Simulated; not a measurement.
Input:

Input:
```yaml
crystal:
  periodic: [false, false, false]
  atoms:
    - {symbol: C, position_ang: [1.54950262, 0.03541386, -0.03666936]}
    - {symbol: C, position_ang: [0.07274314, 0.11773600, 0.06451624]}
    - {symbol: C, position_ang: [-0.96170164, 0.80437000, 0.49431824]}
    - {symbol: C, position_ang: [-1.13702037, -0.61306389, -0.30810985]}
    - {symbol: H, position_ang: [1.94832719, -0.87013057, 0.44491615]}
    - {symbol: H, position_ang: [1.89228484, 0.00110116, -1.08181019]}
    - {symbol: H, position_ang: [2.02253847, 0.90412733, 0.44170104]}
    - {symbol: H, position_ang: [-1.47315837, -1.50156545, 0.24513677]}
    - {symbol: H, position_ang: [-1.53113469, -0.60026836, -1.33427542]}
basis:
  gaussian:
    orbitals: def2-TZVPD
hamiltonian:
  xc: {name: revPBE}
total_charge: -1
output: {forces: true}
```

Predict the final energy.

-155.32978 Eh (revPBE/def2-TZVPD). The basis has 193 functions.
